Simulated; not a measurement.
Results of a calculation; reference values are marked as such.
Isoelectronic series with 18 electrons, all held in the configuration [Ar], which need not be the ground one along the series. Level of theory: Dirac Kohn-Sham, PBE, spin-unpolarised, spherical densities, point nucleus (a radial shooting solver on a logarithmic mesh with Libxc functionals). Total energies (hartree) and orbital eigenvalues (hartree):

| ion | E (hartree) | 3p3/2 | 3p1/2 | 3s1/2 |
|---|---|---|---|---|
| Ar | -529.23208 | -0.37524 | -0.38169 | -0.89246 |
| Sc3+ | -762.42608 | -2.36723 | -2.38718 | -3.17591 |
| Cr6+ | -1040.95371 | -5.44600 | -5.49196 | -6.56456 |
| Co9+ | -1365.06427 | -9.56179 | -9.65196 | -11.01207 |
| Zn12+ | -1735.14913 | -14.70013 | -14.85959 | -16.51093 |
| As15+ | -2151.69333 | -20.85619 | -21.11813 | -23.06484 |
| Kr18+ | -2615.26492 | -28.02909 | -28.43613 | -30.68291 |
| Mo24+ | -3686.17631 | -45.43166 | -46.30179 | -49.16539 |
| Rh27+ | -4295.07741 | -55.66741 | -56.88207 | -60.06379 |
| Cd30+ | -4954.14077 | -66.93160 | -68.58681 | -72.09417 |
| Sb33+ | -5664.39576 | -79.22923 | -81.43903 | -85.28038 |
| Xe36+ | -6426.98795 | -92.56589 | -95.46470 | -99.64932 |
| La39+ | -7243.1912 | -106.9478 | -110.6929 | -115.2311 |
| Nd42+ | -8114.4220 | -122.3817 | -127.1563 | -132.0595 |
| Eu45+ | -9042.2565 | -138.8749 | -144.8912 | -150.1720 |
| Dy48+ | -10028.4504 | -156.4354 | -163.9385 | -169.6110 |
| Tm51+ | -11074.9634 | -175.0715 | -184.3436 | -190.4233 |
| Hf54+ | -12183.9880 | -194.7924 | -206.1577 | -212.6618 |
| Re57+ | -13357.9842 | -215.6076 | -229.4379 | -236.3858 |
| Pt60+ | -14599.7228 | -237.5273 | -254.2490 | -261.6620 |
| Tl63+ | -15912.3376 | -260.5620 | -280.6637 | -288.5659 |
| Po66+ | -17299.3907 | -284.7232 | -308.7649 | -317.1834 |
| Fr69+ | -18764.9548 | -310.0224 | -338.6470 | -347.6122 |

Run times: 23 timed runs behind this needed 0.04 to 0.05 s of wall time each (median 0.04 s), on one thread (processor not recorded).
